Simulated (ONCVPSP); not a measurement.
**Which change was made? (Np, ONCV)**

```json
{"Element": "neptunium (Np)", "Generator": "ONCVPSP 4.0.1", "Type": "optimised norm-conserving Vanderbilt (ONCV)", "Functional": "PBEsol", "Relativity": "fully relativistic", "Frozen core": "[Xe] 4f14 5d10", "Valence charge": "15", "Reference configuration": "5f4 6s2 6p6 6d1 7s1 (charge +1)", "Partial waves": "6s+7s: rc 2.65 bohr, ncon 4, nbas 8, qcut 3.5 1/bohr, 2 projectors; 6p: rc 2.70 bohr, ncon 5, nbas 8, qcut 5.2 1/bohr, 2 projectors, debl 1.1 Ha; 6d: rc 3.20 bohr, ncon 4, nbas 8, qcut 4.6 1/bohr, 1 projector; 5f: rc 1.75 bohr, ncon 3, nbas 8, qcut 9.5 1/bohr, 1 projector", "Local potential": "polynomial inside 1.30 bohr (lpopt 4, dvloc0 -1 Ha)", "Core correction": "polynomial model core, fcfact 0.6"}
```

Open shells are filled in proportion to 2j + 1.

Cutoffs, loose and tight: the cutoffs (Ha) at which the residual kinetic energy of the hardest occupied pseudo-wave falls to 1 and 0.1 mHa per electron. They do not see the model core or the augmentation charge, which bear on the density cutoff. Test errors are all-electron minus pseudo excitation energies from the reference, over the configurations 5f4 6s2 6p6 6d1 7s2; 5f4 6s2 6p6 6d1 7s0; 5f4 6s2 6p6 6d0 7s0; 5f4 6s2 6p6 6d1.5 7s1.5; variants that change the core or the reference have their own tests.

The base gives: outcome: generated; cutoff, loose: 36 Ha; cutoff, tight: 40 Ha; bound ghosts: s; GHOST(+) flags above zero: p3/2, p1/2; largest test error (meV): -4.7.

Problem. After one change the result is: outcome: generated; cutoff, loose: 29 Ha; cutoff, tight: 66 Ha; bound ghosts: s; GHOST(+) flags above zero: p3/2, p1/2; largest test error (meV): -3.0. Which change was it?
A. s: qcut 2.2; p: qcut 3.2; d: qcut 2.9; f: qcut 5.9
B. s: qcut 2.9; p: qcut 4.3; d: qcut 3.8; f: qcut 7.9
C. s: qcut 4.2; p: qcut 6.2; d: qcut 5.5; f: qcut 11.3
D. s: qcut 4.8; p: qcut 7.2; d: qcut 6.4; f: qcut 13.1
E. s: qcut 2.5; p: qcut 3.8; d: qcut 3.3; f: qcut 6.9

Solution. B. The others give: s: qcut 2.2; p: qcut 3.2; d: qcut 2.9; f: qcut 5.9 → outcome: generated; bound ghosts: s; GHOST(+) flags above zero: p3/2, p1/2, d3/2; largest test error (meV): +9.8 | s: qcut 4.2; p: qcut 6.2; d: qcut 5.5; f: qcut 11.3 → outcome: generated; cutoff, loose: 43 Ha; cutoff, tight: 49 Ha; bound ghosts: s; GHOST(+) flags above zero: p3/2; largest test error (meV): -4.4 | s: qcut 2.5; p: qcut 3.8; d: qcut 3.3; f: qcut 6.9 → outcome: generated; cutoff, loose: 67 Ha; cutoff, tight: 136 Ha; bound ghosts: s; GHOST(+) flags above zero: p3/2, p1/2; largest test error (meV): -3.3 | s: qcut 4.8; p: qcut 7.2; d: qcut 6.4; f: qcut 13.1 → outcome: failed: ERROR pspot: first pseudo wave function has node, program will stop.

Run times: 6 timed runs behind this (1 unconverged or failed) lasted 0.82 to 10 s of wall time each (median 10 s), on one thread (processor not recorded).
